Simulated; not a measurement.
The numbers below are computed, except where a source is named.
All-electron atom: Cu4+ in [Ar] 3d7 (the NIST ground configuration). Level of theory: scalar-relativistic Kohn-Sham, PBE, spin-polarised, spherical densities, finite nucleus; open shells are filled with parallel spins first; Fermi nuclear charge, rms radius 3.8823 fm (a radial shooting solver on a logarithmic mesh with Libxc functionals).

X-ray form factor f0, the Fourier transform of the density (f0(0) = 25):

sin(theta)/lambda (1/angstrom)  f0 (electrons)
0.05                                    24.800
0.1                                     24.219
0.15                                    23.304
0.2                                     22.129
0.25                                    20.774
0.3                                     19.323
0.4                                     16.404
0.5                                     13.777
0.6                                     11.624
0.8                                      8.739
1                                        7.189
1.25                                     6.106
1.5                                      5.306
2                                        3.862

Time and hardware: the calculation behind this took 0.18 s of wall time on one thread (processor not recorded).
